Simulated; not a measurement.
Reactions of C₂H₃AlFN, SMILES `C#[C][Al]([NH2])[F]`.

Computed with an electronic-structure code on PBE0-D4/def2-TZVP structures; ΔE is electronic, products minus reactants. CCSD(T)/CBS is the MP2 limit (def2-TZVPP, def2-QZVPP) plus CCSD(T) − MP2 in def2-TZVPP, frozen cores. This one scheme is used for every species, atoms too. No spin–orbit coupling; open shells (•) take unrestricted orbitals. Spin–orbit coupling would lower the free atoms: a little for Al, C, F. One conformer a species, not always the lowest.

Q: Order these by ΔE at CCSD(T)/CBS, lowest first. (Best estimate.)
A. `C#[C][Al]([NH2])[F]` + `N#C[SiH2]N[SiH3]` → `[NH2][Al]([F])[NH][SiH3]` + `C#C[SiH2]C#N`
B. `C#[C][Al]([NH2])[F]` + HCl → `C#[C][Al]([F])[Cl]` + NH₃
C. `C#[C][Al]([NH2])[F]` → Al• + 2 C• + F• + 3 H• + N•
D. `C#[C][Al]([NH2])[F]` + NH₃ → `C#[C][Al]([NH2])[NH2]` + H–F
E. `C#[C][Al]([NH2])[F]` + HCl → `[NH2][Al]([F])[Cl]` + `C#C`

A: E (-96.9 kJ/mol), B (-64.5 kJ/mol), A (-5.4 kJ/mol), D (+97.2 kJ/mol), C (+3349.0 kJ/mol).

Largest T1 diagnostic: 0.018, for Al•.

Wall-clock times of runs on species here: PBE0-D4/def2-TZVP vibrational analysis (10 runs), 1.2 s to 3.5 min each. They ran on 2 to 4 threads of various AMD EPYC and Arm Neoverse processors (where recorded). Some shared hosts; development build.
